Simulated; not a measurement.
Reactions of `O[B](F)[AlH][F]`.

Gas-phase electronic energies from the program, PBE0-D4/def2-TZVP geometries. CCSD(T)/CBS is the MP2 limit (def2-TZVPP, def2-QZVPP) plus CCSD(T) − MP2 in def2-TZVPP, frozen cores. This one scheme is used for every species, atoms too. DFT in def2-TZVPP. No spin–orbit coupling; open shells (•) take unrestricted orbitals. Spin–orbit coupling would lower the free atoms: a little for Al, B, F, O. Bonds to Se are less sure, by a few kJ/mol each and by 10 to 20 or more in all where they break to atoms, as the def2 sets lack core-valence functions. Scalar relativity is left out up to krypton. Each species was taken in one conformer, which may not be the lowest.

```
                                                         reaction  CCSD(T)/CBS(def2) (kJ/mol)
                `O[B](F)[AlH][F]` + PH₃ → `[F][AlH][PH2]` + `OBF`                           ?
                  `O[B](F)[AlH][F]` → Al• + B• + 2 F• + 2 H• + O•                        2781
           `O[B](F)[AlH][F]` + `C[SeH]` → `C[Se][AlH][F]` + `OBF`                        -154
                   `O[B](F)[AlH][F]` + H₂ → `F[BH][AlH][F]` + H₂O                           ?
       `O[B](F)[AlH][F]` + silanol → `OB(F)O[SiH3]` + `[F][AlH2]`                        -158
                 `O[B](F)[AlH][F]` + H₂O → `OB(O)F` + `[F][AlH2]`                        -152
`O[B](F)[AlH][F]` + `[SiH3]OP` → `[F][AlH][PH2]` + `OB(F)O[SiH3]`                        -223
     `O[B](F)[AlH][F]` + `N[SiH3]` → `[F][AlH][NH][SiH3]` + `OBF`                           ?
      `O[B](F)[AlH][F]` + silanol → `O[B](O[SiH3])[AlH][F]` + H–F                          17
```

Problem. Fill in the missing values. (Best estimate.)

Solution. Computed: `O[B](F)[AlH][F]` + PH₃ → `[F][AlH][PH2]` + `OBF`: -83.3 kJ/mol; `O[B](F)[AlH][F]` + H₂ → `F[BH][AlH][F]` + H₂O: +140.3 kJ/mol; `O[B](F)[AlH][F]` + `N[SiH3]` → `[F][AlH][NH][SiH3]` + `OBF`: -144.5 kJ/mol.

Largest T1 diagnostic: 0.018, for Al•.

Wall times of runs on species here (2 to 11 atoms): PBE0-D4/def2-TZVPP single point (18 runs), 0.05 to 6 s each; CCSD(T)/def2-QZVPP single point (7 runs), 0.15 to 80 s each; MP2/def2-QZVPP single point (11 runs), 4.3 to 42 s each; PBE0-D4/def2-TZVP relaxation (18 runs), 0.15 to 91 s each; CCSD(T)/def2-TZVPP single point (18 runs), 0.1 s to 4.7 min each; PBE0-D4/def2-TZVP vibrational analysis (18 runs), 0.15 s to 4.2 min each. They ran on 2 to 4 threads of various AMD EPYC, Arm Neoverse and Intel Xeon processors (where recorded). Some hosts were shared, so the times are rough. The program was a development build.
